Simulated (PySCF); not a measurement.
Identify the compound

Molecular formula: C$_{9}$H$_{8}$O. Simulated spectra:

¹H NMR (400 MHz, computed): δ 7.49 (m, 1H), 7.24 (d, 1H), 7.06 (d, 1H), 6.80 (s, 1H), 4.20 (br s, 1H), 2.27 (s, 3H).

¹³C{¹H} NMR (computed): δ 163.4 (C), 135.4 (CH), 130.2 (CH), 129.9 (C), 121.7 (CH), 119.2 (CH), 95.9 (C), 87.1 (C), 5.8 (CH3).

[PySCF 2.14.0 with density-fitted response routines: coordinates at the GFN2-xTB level; GIAO PBE0/pcSseg-1 shieldings; one conformer; one averaged value for each set of equivalent atoms; non-relativistic; no solvent]

Chemical shifts δ = σref − σ; ¹H (31.72 ppm) and ¹³C (186.93 ppm) vs TMS, all at this level.

Choose the structure that fits.
A. CC#CC#C/C=C\C(C)=O
B. O=C/C=C/c1ccccc1
C. C#Cc1cccc(OC)c1
D. O=C1CCc2ccccc21
E. Cc1coc2ccccc12
F. CC#Cc1cccc(O)c1

## Answers

F. 

- The formula gives 6 degrees of unsaturation (1 ring in the answer).
- 9 carbon signals for 9 carbons: no two carbons are equivalent.
- Carbon types of the structure: 4 × C, 4 × CH, 1 × CH3, leaving 1 H on heteroatoms.
- δC 163.4: aromatic carbon bearing oxygen; the electronegative substituent deshields the carbon that carries it.
- δC 135.4, 130.2, 121.7, 119.2: aromatic CH.
- δC 129.9: substituted aromatic carbon.
- δC 95.9, 87.1: alkyne carbon; the triple bond shields along its axis, which puts it between sp3 and sp2 carbons.
- δH 4.20: hydrogen on a phenol-type oxygen; labile proton, position sensitive to the medium.

The others: O=C1CCc2ccccc21 would give 6 signals for carbon-bound and other non-exchanging H, not 5; C#Cc1cccc(OC)c1 would give 6 signals for carbon-bound and other non-exchanging H, not 5; Cc1coc2ccccc12 would give 6 signals for carbon-bound and other non-exchanging H, not 5; O=C/C=C/c1ccccc1 would give 7 carbon signals, not 9; CC#CC#C/C=C\C(C)=O would give 4 signals for carbon-bound and other non-exchanging H, not 5.

OH and NH positions are those of a molecule without intermolecular hydrogen bonds; in solution they move with solvent, concentration and temperature, and exchange usually removes their couplings. Shifts are as computed. Against solution values, carbons near 30 ppm lie about +3 ppm off and those near 130 ppm about +5 ppm. Of 1211 compounds with measured shifts, 218 miss one by over three times the rms of a fit or turn the order of signals round; such compounds aren't used in these exercises. No couplings were computed; multiplicities are counted from neighbouring protons, with m where these are inequivalent, close in shift, in a saturated or five-membered ring or joined by F or P, and br s for small geminal =CH2 splittings.

Time and hardware: 6 timed runs behind this (PBE0/pcSseg-1 NMR shielding; inputs of 18 atoms) needed 27 s to 2.4 min of wall time each (median 67 s), on one thread of Intel Xeon 6975P-C or Intel Xeon at 2.5 GHz (where recorded). Some hosts were shared, so the times are rough.
